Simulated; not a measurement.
Gas-phase electronic energies from the program, PBE0-D4/def2-TZVP geometries. CCSD(T)/CBS adds triple-zeta CCSD(T) − MP2 to the extrapolated MP2 energy (def2 sets, frozen cores). DFT in def2-TZVPP. HSE06 is defined as in plane-wave codes. One conformer a species, not always the lowest.

Consider the isomerisation: `BNCC` → `BN(C)C`.

`BNCC`:

Z-matrix (Å, degrees):
```
C
N 1 1.448
C 1 1.517 2 112.7
H 1 1.092 2 107.3 3 -121.6
H 1 1.097 2 109.8 3 122.5
B 2 1.383 1 127.1 3 117.0
H 2 1.009 1 113.6 3 -61.7
H 3 1.094 1 111.1 2 59.7
H 3 1.092 1 110.7 2 -60.3
H 3 1.093 1 110.7 2 179.3
H 6 1.197 2 118.9 1 -179.2
H 6 1.199 2 118.9 1 0.9
```

`BN(C)C`:

```xyz
12

B     0.967    0.189   -1.235
N     0.119    0.023   -0.153
C    -0.015    0.994    0.910
C    -0.721   -1.138    0.030
H     1.015   -0.668   -2.071
H     1.628    1.185   -1.306
H    -1.048    1.353    0.983
H     0.639    1.843    0.720
H     0.251    0.553    1.877
H    -1.778   -0.852    0.073
H    -0.578   -1.832   -0.796
H    -0.479   -1.651    0.968
```

(1) Is it downhill or uphill in electronic energy at CCSD(T)/CBS, and by how much? (An estimate is asked.)

(2) What do these levels give: r2SCAN-D4, BHLYP-D4, BLYP, HSE06, CCSD/def2-TZVPP, CCSD(T)/def2-TZVPP? (An estimate is asked.)

Largest T1 diagnostic among the species: 0.012.

## Answers

(1) Computed: Uphill: ΔE = +6.9 kcal/mol.

(2) The calculation gave: r2SCAN-D4 7.0, BHLYP-D4 7.0, BLYP 6.8, HSE06 7.2, CCSD/def2-TZVPP 6.9, CCSD(T)/def2-TZVPP 6.6 kcal/mol.

In def2-TZVPP, CCSD(T) changes the Hartree–Fock value by −1.1 kcal/mol (the triples alone add −0.3 kcal/mol) and MP2 changes it by −1.0 kcal/mol. Leaving LDA and LC-ωPBE aside and taking each functional with its dispersion term where it has one, the values, not all of them listed here, spread over 1.1 kcal/mol, from BLYP-D4 to r2SCAN0-D4. LDA lies −0.8 kcal/mol from PBE without D4.

Wall-clock times of runs on species here (12 atoms): BLYP-D4/def2-TZVPP single point (2 runs), 2.8 to 4.9 s each; BHLYP-D4/def2-TZVPP single point (2 runs), 3.3 to 5.5 s each; r2SCAN0-D4/def2-TZVPP single point (2 runs), 6 to 10 s each; r2SCAN-D4/def2-TZVPP single point (2 runs), 6.5 to 10 s each; CCSD(T)/def2-TZVPP single point (2 runs), 2.4 to 3.8 min each; PBE0-D4/def2-TZVP vibrational analysis (2 runs), 2.9 to 5 min each. They ran on 2 threads (processor not recorded). The program was a development build.
